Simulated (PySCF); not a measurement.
How methods differ on the ionisation energy of Fm⁷⁹⁺

Fm⁷⁹⁺ [Ar] 3d3 (4F) → Fm⁸⁰⁺ [Ar] 3d2 (3F), as a difference of total energies. Computed with PySCF 2.14 in an uncontracted even-tempered set (16 s from 28 bohr⁻², ratio 2.5; 10 p from 37 bohr⁻², ratio 2.5; 7 d from 37 bohr⁻², ratio 2.5; 4 f from 130 bohr⁻², ratio 2.7; 3 g from 200 bohr⁻², ratio 2.7), with the non-relativistic Hamiltonian (point nucleus). Correlated levels: outer shells: [Ne] frozen; virtual orbitals above 40 to 60 times the deepest correlated orbital energy dropped. The calculations carry no spin-orbit coupling.

```tsv
method	ionisation energy (eV)
UHF	10583.8
LDA	10580.6
PBE	10581.4
PBE0	10582.4
r2SCAN	10584.8
BLYP	10581.8
TPSS	10578.6
MP2 (outer shells)	10582.5
SCS-MP2 (outer shells)	10582.2
```

Spin-orbit coupling is strong in these open shells (close to jj coupling). The scalar numbers leave it out and a first-order estimate fails, so it can dominate the gap to the real levels.

All relativistic terms are absent from these numbers, so their closeness to the reference says little about the methods.

For comparison: 10860 ± 140 eV (theoretical estimate listed by NIST; NIST Atomic Spectra Database, ionization energies).
